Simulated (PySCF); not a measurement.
Delta-SCF ions had no search for a lower state. Excitations are Tamm–Dancoff values on a coarser integration grid. The basis has no diffuse functions, so Rydberg states are missing or too high.

**C8H7N, SMILES `c1ccc2[nH]ccc2c1` (charge 0, multiplicity 1)**

The numbers are results of PBE-D3(BJ)/def2-TZVP // PBE0-D3(BJ)/def2-SVP run with PySCF, not measurements.

```
Quantity                                                                         Result
------------------------------------------------  -------------------------------------
HOMO                                                                           -5.02 eV
dipole moment                                                                    2.26 D
HOMO–LUMO gap                                                                   3.82 eV
LUMO                                                                           -1.21 eV
S1 excitation (TDA)                                                             4.56 eV
S1 oscillator strength                                                            0.056
brightest of the four lowest singlets (TDA)                                     4.56 eV
T1 excitation (TDA)                                                             3.38 eV
S1–T1 gap (TDA)                                                                 1.18 eV
vertical ionisation energy (Delta-SCF)                                          7.60 eV
adiabatic ionisation energy (no zero-point term)                                7.48 eV
hole reorganisation energy (four-point)                                        0.262 eV
total energy                                                               -363.5075 Ha
cost                                              about 9 core-minutes (a rough figure)
```

Bond lengths (Å): C1–C2 1.409, C1–C9 1.387, C1–H10 1.092, C2–C3 1.388, C2–H11 1.093, C3–C4 1.399, C3–H12 1.093, C4–N5 1.372, C4–C8 1.422, N5–C6 1.374, N5–H13 1.009, C6–C7 1.371, C6–H14 1.089, C7–C8 1.434, C7–H15 1.088, C8–C9 1.405, C9–H16 1.093. Angles (°): C2–C1–C9 121.1, C2–C1–H10 119.2, C9–C1–H10 119.7, C1–C2–C3 121.2, C1–C2–H11 119.4, C3–C2–H11 119.4, C2–C3–C4 117.5, C2–C3–H12 121.1, C4–C3–H12 121.3, C3–C4–N5 130.5, C3–C4–C8 122.2, N5–C4–C8 107.3, C4–N5–C6 109.5, C4–N5–H13 125.2, C6–N5–H13 125.3, N5–C6–C7 109.6, N5–C6–H14 120.6, C7–C6–H14 129.8, C6–C7–C8 106.8, C6–C7–H15 126.0, C8–C7–H15 127.1, C4–C8–C7 106.8, C4–C8–C9 118.8, C7–C8–C9 134.4, C1–C9–C8 119.1, C1–C9–H16 120.6, C8–C9–H16 120.3.
